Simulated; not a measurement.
Reactions of `FC=[C]([AlH2])[SiH3]`.

Gas-phase electronic energies from the program, PBE0-D4/def2-TZVP geometries. CBS: MP2 limit from def2 TZ/QZ plus the TZ coupled-cluster correction, frozen cores. This one scheme is used for every species. Double bonds are as drawn, so ΔE can hold a change between cis and trans. DFT in def2-TZVPP. For Ga, Se outer-core shells are correlated without core-valence functions, which leaves a few kJ/mol of doubt a bond. Scalar relativity is left out up to krypton. Each species was taken in one conformer, which may not be the lowest. Close contacts that the SMILES don't draw, and that count in the energies: Se···Al 2.66 Å in `[AlH2][O]C[SeH]`.

```csv
reaction,PBE0-D4 (kJ/mol),ωB97M-V (kJ/mol),HF/CBS(def2) (kJ/mol),r2SCAN-D4 (kJ/mol)
`F/C=[C](/[AlH2])[SiH3]` + `[SiH3]BS` → `[SiH3]BS[SiH3]` + `F/C=[CH]/[AlH2]`,-39,-36,-44,-38
`F/C=[C](/[AlH2])[SiH3]` + H₂ → `F/C=C/[SiH3]` + `[AlH3]`,12,12,-18,18
`F/C=[C](/[AlH2])[SiH3]` + `CF` → `F/C=C(\[SiH3])CF` + `[AlH3]`,63,62,61,66
`F/C=[C](/[AlH2])[SiH3]` → `[CH3][Al]1[CH2][SiH]1F`,-191,-176,-137,-189
`F/C=[C](/[AlH2])[SiH3]` → `F/C=[CH]/[AlH2]` + `[SiH2]`,258,243,223,267
`F/C=[C](/[AlH2])[SiH3]` + `[NH2][GaH][OH]` → `[NH2][GaH][O][SiH3]` + `F/C=[CH]/[AlH2]`,-86,-93,-124,-92
`F/C=[C](/[AlH2])[SiH3]` → `C=[CH][Al]([F])[SiH3]`,-238,-231,-243,-237
`F/C=[C](/[AlH2])[SiH3]` → `C=C(F)[SiH2][AlH2]`,32,45,44,40
`F/C=[C](/[AlH2])[SiH3]` + `OC[SeH]` → `[AlH2][O]C[SeH]` + `F/C=C/[SiH3]`,-129,-128,-128,-136
`F/C=[C](/[AlH2])[SiH3]` + `CBO` → `OB[CH2][AlH2]` + `F/C=C/[SiH3]`,9,10,9,10
```

Task: Give the CCSD(T)/CBS values in the same order. (An estimate is asked.)

Result: Computed: -39, 13, 65, -183, 247, -94, -250, 39, -131, 10 kJ/mol.

Largest T1 diagnostic: 0.015, for `[SiH3]BS`.

Wall-clock times of runs on species here (2 to 12 atoms): PBE0-D4/def2-TZVPP single point (19 runs), 0.05 to 4.3 s each; B97M-V/def2-TZVPP single point (15 runs), 0.15 to 14 s each; PBE0-D4/def2-TZVP relaxation (19 runs), 0.15 s to 2.4 min each; PBE0-D4/def2-TZVP vibrational analysis (15 runs), 0.15 s to 2.7 min each. They ran on 2 to 4 threads of various Arm Neoverse and Intel Xeon processors (where recorded). Some hosts were shared, so the times are rough. The program was a development build.
